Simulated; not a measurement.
CH₅NOZn, SMILES `C[O][Zn][NH2]`, relaxed with RKS PBE0-D4/def2-TZVP in the Gaussian-basis code of the program from a GFN2-xTB geometry. The force threshold is 0.005 eV/Å; the program also tests the step.

The species carries charge 0 and has multiplicity 1.

Start:

```xyz
9

C     0.514   -1.474   -1.298
O     0.542   -0.374   -0.441
Zn   -0.510    0.508    0.626
N    -0.452    1.934    1.784
H     0.337   -2.412   -0.760
H     1.499   -1.531   -1.776
H    -0.244   -1.373   -2.084
H    -1.043    1.896    2.603
H    -0.642    2.825    1.345
```

| step | energy (eV) | largest force (eV/Å) | largest move (Å) |
| --- | --- | --- | --- |
| 1 | -53065.2526 | 0.957 | 0.000 |
| 2 | -53065.4101 | 0.646 | 0.195 |
| 3 | -53065.5019 | 0.701 | 0.200 |
| 4 | -53065.5505 | 0.277 | 0.195 |
| 5 | -53065.5724 | 0.338 | 0.147 |
| 6 | -53065.5796 | 0.062 | 0.066 |
| 7 | -53065.5804 | 0.026 | 0.026 |
| 8 | -53065.5807 | 0.009 | 0.024 |
| 9 (rejected) | -53065.5804 | 0.147 | 0.073 |
| 10 | -53065.5808 | 0.023 | 0.019 |
| 11 | -53065.5808 | 0.087 | 0.056 |
| 12 | -53065.5811 | 0.018 | 0.012 |
| 13 | -53065.5811 | 0.007 | 0.009 |
| 14 | -53065.5812 | 0.002 | 0.014 |
| 15 | -53065.5812 | 0.003 | 0.015 |

End:

```xyz
9

C     0.485   -1.413   -1.242
O     1.032   -0.379   -0.476
Zn    0.138    0.726    0.576
N    -0.542    1.966    1.705
H    -0.020   -2.176   -0.632
H     1.294   -1.916   -1.784
H    -0.236   -1.056   -1.990
H    -0.974    1.609    2.547
H    -1.176    2.639    1.295
```

Run time 14 s (4 threads of an AMD EPYC 9R45 on a shared host); peak host memory 0.44 GiB.
